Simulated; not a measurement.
An input meant for B4C⁺ (charge 1, doublet).

```yaml
crystal:
  periodic: [false, false, false]
  atoms:
    - {symbol: B, position_ang: [-1.476944, -0.521717, 0.058793]}
    - {symbol: B, position_ang: [1.178395, -0.161947, -0.076648]}
    - {symbol: B, position_ang: [0.754811, 1.373543, 0.027488]}
    - {symbol: B, position_ang: [-0.032224, -1.190071, -0.059909]}
    - {symbol: C, position_ang: [-0.424048, 0.500192, 0.050265]}
basis:
  gaussian: {orbitals: "6-31G*"}
total_charge: 1
magnetization: {spin_polarized: true, initial_magnetization: 7}
hamiltonian: {xc: {name: r2SCAN0}}
output: {forces: true}
```

```sh
$ dft run in.yaml --threads 4 --pin off --events-out ev --progress --plain --max-ram 3916MiB
```

It prints (some lines left out):

```
Functional definition: r2SCAN0
  name "r2SCAN0"
  cite "Bursch, Neugebauer, Ehlert & Grimme, J. Chem. Phys. 156, 134105 (2022) doi:10.1063/5.0086040"
  cite "Furness, Kaplan, Ning, Perdew & Sun, J. Phys. Chem. Lett. 11, 8208 (2020) doi:10.1021/acs.jpclett.0c02405"
  cite "Furness, Kaplan, Ning, Perdew & Sun, J. Phys. Chem. Lett. 11, 9248 (2020) doi:10.1021/acs.jpclett.0c03077"
  parent r2scan
  parameter a = 0.25
  parameter k0 = 0.174
  parameter k1 = 0.065
  parameter a1 = 4.9479
  exchange = (1 - a)*r2scan_x(k0 = k0, k1 = k1, a1 = a1) + a*exact_x
  correlation = r2scan_c
706 factors; integrals over basis functions are off by at most 1.4e-3 eV
mean field evaluation 1: about -3706.8675 eV, gradient 3.7e1 eV
mean field evaluation 2: about -3694.9261 eV, gradient 5.5e1 eV
mean field evaluation 4: about -3714.1113 eV, gradient 3.5e0 eV
mean field evaluation 8: about -3714.4270 eV, gradient 1.7e-1 eV
mean field evaluation 16: about -3714.4281 eV, gradient 1.5e-3 eV
mean field evaluation 32: about -3714.4281 eV, gradient 2.2e-5 eV
mean field -3714.42806959 eV, -136.5027138276 hartree, gradient 1.6e-6 eV, S^2 15.764916; 4 other end points of the search recorded, 0 dependent functions left out
the calculation of the forces begins
reference -3714.42807695 eV, -136.5027140983 hartree; 16, 9 occupied and 59, 66 virtual orbitals, 706 factors
Total energy: -3714.42807695 eV, -136.5027140983 hartree
Atom 0 at    -1.476944    -0.521717     0.058793 Å, force    -4.388331     1.215041     0.320787 eV/Å
Atom 1 at     1.178395    -0.161947    -0.076648 Å, force     0.005972    -2.842481    -0.143546 eV/Å
Atom 2 at     0.754811     1.373543     0.027488 Å, force    -0.482997     4.530669     0.260595 eV/Å
Atom 3 at    -0.032224    -1.190071    -0.059909 Å, force     2.801485    -0.467930    -0.192068 eV/Å
Atom 4 at    -0.424048     0.500192     0.050265 Å, force     2.063871    -2.435299    -0.245768 eV/Å
Dipole moment:     0.275975    -0.325467    -0.032750 e Å
```

Task: What is wrong with this run?

Result: The spin is set far too high (7 unpaired electrons typed, 1 in the doublet as meant). The run converged. The result belongs to that input, not to the species as meant.

The calculation behind this (5 atoms in its input) took 5.5 s of wall time on 4 threads of Arm Neoverse V2. The host was shared, and the program was a development build.
